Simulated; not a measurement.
Consider the redistribution: `N[SiH](F)C[SiH3]` + `[OH][Mg][SH]` → `O[SiH](F)C[SiH3]` + `[NH2][Mg][SH]`.

Program: an electronic-structure code. Geometries: PBE0-D4/def2-TZVP. ΔE: electronic, gas phase. CCSD(T)/CBS is the MP2 limit (def2-TZVPP, def2-QZVPP) plus CCSD(T) − MP2 in def2-TZVPP, frozen cores. DFT in def2-TZVPP. B3LYP here is the variant with VWN-RPA as its local correlation; programs differ in this. For Mg outer-core shells are correlated without core-valence functions, which leaves a few kJ/mol of doubt a bond. Each species was taken in one conformer, which may not be the lowest.

(1) Is it downhill or uphill in electronic energy at CCSD(T)/CBS, and by how much? (Best estimate.)

(2) What do these levels give: PBE0-D4, ωB97X-V, ωB97M-V, B3LYP, SCS-MP2/def2-TZVPP, CCSD/def2-TZVPP? (An estimate is asked.)

Largest T1 diagnostic among the species: 0.011.

## Answers

(1) The program gave: Uphill: ΔE = +5.3 kcal/mol.

(2) Computed: PBE0-D4 5.3, ωB97X-V 5.4, ωB97M-V 5.2, B3LYP 4.5, SCS-MP2/def2-TZVPP 4.6, CCSD/def2-TZVPP 4.3 kcal/mol.

The D4 term adds +0.8 kcal/mol with B3LYP and +0.4 kcal/mol with PBE0; it sums over pairs of atoms, weighted by their polarisabilities, and B3LYP, whose exchange is more repulsive, gets the larger term.

Wall-clock times of runs on species here: CCSD(T)/def2-TZVPP single point (4 runs), 1.5 s to 4.8 min each. They ran on 2 to 4 threads of various AMD EPYC and Arm Neoverse processors (where recorded), plus one NVIDIA H100 GPU for one of the runs. Some shared hosts and GPUs; development build.
